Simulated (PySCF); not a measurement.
Cl3Ge, doublet, geometry from GFN2-xTB; HF/def2-SVP (PySCF).

A correct input:

Input for PySCF:
```python
from pyscf import gto, scf

mol = gto.Mole()
mol.atom = '''
    Cl   -1.475620   -1.378687   -0.287449
    Ge    0.002188    0.015329    0.530817
    Cl   -0.450535    1.951272   -0.387835
    Cl    1.922035   -0.601438   -0.323900
'''
mol.basis = 'def2-svp'
mol.charge = 0
mol.spin = 1
mol.verbose = 4
mol.build()

mf = scf.UHF(mol)
mf.kernel()
mf.analyze()
```

It converges to -3453.27232 Eh.

Edit:
```diff
 mf = scf.UHF(mol)
-mf.kernel()
-mf.analyze()
+mf.kernel
+print('E =', mf.e_tot)
```

### Question
What happens when this is run?

### Answer
mf.kernel was named but not called. No SCF is run; the script ends without an error and prints an energy of 0.

Edit:
```diff
 mf = scf.UHF(mol)
+mf.max_cycle = 4
 mf.kernel()
```

### Question
What happens when this is run?

### Answer
max_cycle is too small for the SCF. The run doesn't converge: `SCF not converged.`.

Edit:
```diff
 mol.atom = '''
-    Cl   -1.475620   -1.378687   -0.287449
-    Ge    0.002188    0.015329    0.530817
-    Cl   -0.450535    1.951272   -0.387835
-    Cl    1.922035   -0.601438   -0.323900
+CI   -1.47561963   -1.37868741   -0.28744895
+Ge    0.00218824    0.01532854    0.53081660
+Cl   -0.45053478    1.95127180   -0.38783493
+Cl    1.92203537   -0.60143812   -0.32390030
 '''
```

### Question
What happens when this is run?

### Answer
The element symbol of atom 1 was typed as CI. The program stops before any SCF cycle: `RuntimeError: Unsupported atom symbol CI`.
